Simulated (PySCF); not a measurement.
## 1,3-Dimethyl-2-Imidazolidione: full NMR table

```
Formula                               : C5H10N2O
SMILES                                : CN1CCN(C)C1=O
InChI                                 : InChI=1S/C5H10N2O/c1-6-3-4-7(2)5(6)8/h3-4H2,1-2H3
Point group of the computed structure : C2
Degrees of unsaturation               : 2
Carbon signals                        : 3
Proton signals                        : 2
```

Molfile (atoms numbered from 1):
```
C5H10N2O
     RDKit          3D

 18 18  0  0  0  0  0  0  0  0999 V2000
   -2.3267   -0.2032    0.9031 C   0  0  0  0  0  0  0  0  0  0  0  0
   -1.1072   -0.0428    0.1675 N   0  0  0  0  0  0  0  0  0  0  0  0
   -0.6749    1.2530   -0.2910 C   0  0  0  0  0  0  0  0  0  0  0  0
    0.7192    0.9480   -0.8322 C   0  0  0  0  0  0  0  0  0  0  0  0
    1.0973   -0.2024   -0.0512 N   0  0  0  0  0  0  0  0  0  0  0  0
    2.3020   -0.9295   -0.3219 C   0  0  0  0  0  0  0  0  0  0  0  0
   -0.0201   -0.8489    0.4297 C   0  0  0  0  0  0  0  0  0  0  0  0
   -0.0434   -1.9282    0.9811 O   0  0  0  0  0  0  0  0  0  0  0  0
   -3.1912   -0.0160    0.2616 H   0  0  0  0  0  0  0  0  0  0  0  0
   -2.3766    0.4786    1.7631 H   0  0  0  0  0  0  0  0  0  0  0  0
   -2.3673   -1.2292    1.2669 H   0  0  0  0  0  0  0  0  0  0  0  0
   -1.3422    1.6572   -1.0556 H   0  0  0  0  0  0  0  0  0  0  0  0
   -0.6291    1.9720    0.5406 H   0  0  0  0  0  0  0  0  0  0  0  0
    1.4131    1.7800   -0.6921 H   0  0  0  0  0  0  0  0  0  0  0  0
    0.6864    0.7045   -1.9047 H   0  0  0  0  0  0  0  0  0  0  0  0
    2.3759   -1.2150   -1.3800 H   0  0  0  0  0  0  0  0  0  0  0  0
    3.1800   -0.3328   -0.0622 H   0  0  0  0  0  0  0  0  0  0  0  0
    2.2923   -1.8337    0.2857 H   0  0  0  0  0  0  0  0  0  0  0  0
  1  2  1  0
  2  3  1  0
  3  4  1  0
  4  5  1  0
  5  6  1  0
  5  7  1  0
  7  8  2  0
  7  2  1  0
  1  9  1  0
  1 10  1  0
  1 11  1  0
  3 12  1  0
  3 13  1  0
  4 14  1  0
  4 15  1  0
  6 16  1  0
  6 17  1  0
  6 18  1  0
M  END
```

[PySCF: geometry: PBE0-D3(BJ)/def2-TZVP; NMR shieldings at B97-2/pcSseg-2/GIAO; non-relativistic; gas phase; a single conformation; rapidly exchanging positions averaged]

Shifts are taken against calculated references (same method and geometry level): ¹H (31.64 ppm), ¹³C (185.38 ppm) against TMS; ¹⁵N (261.75 ppm) against NH3; H2O for ¹⁷O (327.66 ppm).

```tsv
carbon	δC, type	δH (multiplicity)	HMBC from (2–3 bonds)	span of the C tensor (ppm)
C1/C6	33.4, CH3	2.77 (s)	H12/H13/H14/H15	60
C3/C4	49.1, CH2	3.08 (s)	H12/H13/H14/H15, H9/H10/H11/H16/H17/H18	47
C7	165.4, C	–	H12/H13/H14/H15, H9/H10/H11/H16/H17/H18	123
```

Other nuclei:
```tsv
atoms	nucleus	environment	δ (ppm)	σ (ppm)
N2/N5	¹⁵N	amide-type nitrogen	93.7	168.1
O8	¹⁷O	amide-type carbonyl oxygen	270.8	56.8
```

Carbon types of the structure: 1 × C, 2 × CH2, 2 × CH3, which accounts for all hydrogens. δC 165.4: urea carbonyl carbon; lone-pair donation from the attached heteroatom keeps it upfield of a ketone carbonyl. δC 49.1: sp3 CH2 bonded to N; the inductive effect lowers its shielding. δC 33.4: methyl carbon bonded to N; pulled downfield by the heteroatom. δH 3.08: hydrogen on an sp3 CH2 bonded to N; its carbon carries N, which withdraws density. δH 2.77: hydrogen on a methyl carbon bonded to N; its carbon carries N, which withdraws density.

Shifts are as computed. Against solution values, carbons near 30 ppm lie about +3 ppm off and those near 130 ppm about +7 ppm. Of 1211 compounds with measured shifts, 218 miss one by over three times the rms of a fit or turn the order of signals round; such compounds aren't used in these exercises. Unscaled 17O shifts of doubly bonded oxygen tend to come out too high, by tens of ppm or more. Experimental scales use liquid or dissolved standards, which lie at an offset from isolated NH3 (liquid NH3: subtract about 20 ppm) and H2O (liquid H2O: subtract about 36 ppm). No couplings were computed; multiplicities are counted from neighbouring protons, with m where these are inequivalent, close in shift, in a saturated or five-membered ring or joined by F or P, and br s for small geminal =CH2 splittings.

Time and hardware: the B97-2/pcSseg-2 NMR shielding run behind this (18 atoms in its input) took 50 s (wall time) on 2 threads of AMD EPYC 7R13, with a peak memory of 2.6 GiB. The host was shared with other jobs, which can slow a run.
